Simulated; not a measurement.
Consider the substitution at a C–Ge bond: `[CH3][GeH]1[CH2][CH2]1` + `[CH3][SnH]([NH2])[OH]` → `C[O][SnH]([CH3])[NH2]` + `[CH2]1[CH2][GeH2]1`.

Program: an electronic-structure code. Geometries: PBE0-D4/def2-TZVP. ΔE: electronic, gas phase. CBS: MP2 limit from def2 TZ/QZ plus the TZ coupled-cluster correction, frozen cores. DFT in def2-TZVPP. def2 core potentials past Kr. For Ge, Sn outer-core shells are correlated without core-valence functions, which leaves a few kJ/mol of doubt a bond. Scalar relativity is left out up to krypton. Each species was taken in one conformer, which may not be the lowest.

```tsv
level	ΔE (eV)
PBE0-D4	0.89
ωB97X-V	0.85
B2PLYP	0.89
HF/CBS(def2)	0.78
```

(1) What does CCSD(T)/CBS give? (Best estimate.)

Largest T1 diagnostic among the species: 0.012.

Results:

(1) The calculation gave: +0.93 eV. The listed levels differ from it by -0.04, -0.08, -0.04, -0.15 eV.

In def2-TZVPP, CCSD(T) changes the Hartree–Fock value by +0.12 eV (the triples alone add +0.01 eV) and MP2 changes it by +0.21 eV.

CCSD(T)/CBS has its own doubt, a few kJ/mol and more with outer-core shells, so smaller differences from it don't rank the levels.

Wall-clock time of a run on species here: PBE0-D4/def2-TZVP vibrational analysis, 2.1 min. It ran on 2 threads of Arm Neoverse V1. Shared host; development build.
